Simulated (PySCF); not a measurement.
Species: 4-methylbenzylamine, C8H11N.
Bonds: C1–C2, C2–C3 (aromatic), C3–C4 (aromatic), C4–C5 (aromatic), C5–C6, C6–N7, C5–C8 (aromatic), C8–C9 (aromatic), C2–C9 (aromatic). Hydrogens: H10, H11, H12 on C1; H13 on C3; H14 on C4; H15, H16 on C6; H17, H18 on N7; H19 on C8; H20 on C9.

The same species was optimised twice, with GFN2-xTB and with PBE0-D3(BJ)/def2-SVP (PySCF), and the same property calculations (PySCF, gas phase) were run on both structures.

```tsv
coordinate	GFN2-xTB	PBE0-D3(BJ)/def2-SVP	change
C2–C3 (Å)	1.389	1.400	+0.011
C2–C9 (Å)	1.389	1.400	+0.011
C3–C4 (Å)	1.382	1.393	+0.011
C8–C9 (Å)	1.383	1.393	+0.010
C4–C5 (Å)	1.389	1.399	+0.010
C5–C8 (Å)	1.389	1.399	+0.010
C6–N7 (Å)	1.460	1.455	-0.005
C1–C2 (Å)	1.499	1.502	+0.003
C5–C6 (Å)	1.509	1.511	+0.002
C5–C6–N7 (°)	113.0	115.2	+2.2
C4–C5–C8 (°)	118.4	117.7	-0.7
C3–C2–C9 (°)	118.3	117.6	-0.7
C4–C5–C6 (°)	120.7	121.2	+0.5
C1–C2–C3 (°)	120.8	121.3	+0.5
C5–C8–C9 (°)	120.8	121.2	+0.4
C3–C4–C5 (°)	120.8	121.2	+0.4
C2–C3–C4 (°)	120.8	121.2	+0.4
C4–C5–C6–N7 (°)	-88	-88	0
```

Rotational constants: A = 4423, B = 957.1, C = 847.8 MHz (GFN2-xTB) against A = 4411, B = 936.9, C = 830.2 MHz (PBE0-D3(BJ)/def2-SVP). Point groups within 0.08 Å: Cs and Cs.

On the GFN2-xTB structure: HOMO (eV) -6.47 [PBE0/pcSseg-1]; LUMO (eV) -0.21 [PBE0/pcSseg-1]; dipole (D) 1.67 [PBE0/pcSseg-1]; GIAO shielding of C1 (ppm) 163.1 [PBE0/pcSseg-1]; GIAO shielding of C2 (ppm) 45.6 [PBE0/pcSseg-1]; GIAO shielding of C3/C9 (mean) (ppm) 51.7 [PBE0/pcSseg-1]; GIAO shielding of C4/C8 (mean) (ppm) 54.3 [PBE0/pcSseg-1]; GIAO shielding of C5 (ppm) 36.4 [PBE0/pcSseg-1]; GIAO shielding of C6 (ppm) 132.7 [PBE0/pcSseg-1]; GIAO shielding of N7 (ppm) 204.4 [PBE0/pcSseg-1].

Q: What do these properties become on the PBE0-D3(BJ)/def2-SVP structure?

A: 
```tsv
property	level	on GFN2-xTB	on PBE0-D3(BJ)/def2-SVP	change
HOMO (eV)	PBE0/pcSseg-1	-6.47	-6.58	-0.11
LUMO (eV)	PBE0/pcSseg-1	-0.21	-0.26	-0.05
dipole (D)	PBE0/pcSseg-1	1.67	1.73	+0.06
energy, GFN2-xTB geometry as zero (kcal/mol)	PBE0/pcSseg-1	0.0	-0.5	-0.5
GIAO shielding of C1 (ppm)	PBE0/pcSseg-1	163.1	161.5	-1.6
GIAO shielding of C2 (ppm)	PBE0/pcSseg-1	45.6	43.1	-2.5
GIAO shielding of C3/C9 (mean) (ppm)	PBE0/pcSseg-1	51.7	49.1	-2.6
GIAO shielding of C4/C8 (mean) (ppm)	PBE0/pcSseg-1	54.3	51.3	-3.0
GIAO shielding of C5 (ppm)	PBE0/pcSseg-1	36.4	34.9	-1.5
GIAO shielding of C6 (ppm)	PBE0/pcSseg-1	132.7	132.7	0.0
GIAO shielding of N7 (ppm)	PBE0/pcSseg-1	204.4	207.1	+2.7
```

The heavy atoms differ by 0.025 Å rms after alignment. Among bonds between heavy atoms C2–C3, C2–C9, C3–C4, C4–C5, C5–C8 and C8–C9 change most and about equally (+0.010 to +0.011 Å). Changes are differences of the printed values. Neither structure is proved a minimum here.

The values belong to the conformer `[CH3:1][c:2]1[cH:3][cH:4][c:5]([CH2:6][NH2:7])[cH:8][cH:9]1`: C4–C5–C6–N7 -88°, H–N7–C6–C5 -57°, H–N7–C6–C5 58°.

Wall times with 20 atoms in the input: PBE0/pcSseg-1 NMR shielding (2 runs), 34 to 36 s each; PBE0-D3(BJ)/def2-SVP geometry optimisation, 66 s. They ran on one thread (processor not recorded). The times give a sense of scale, and aren't a controlled comparison.
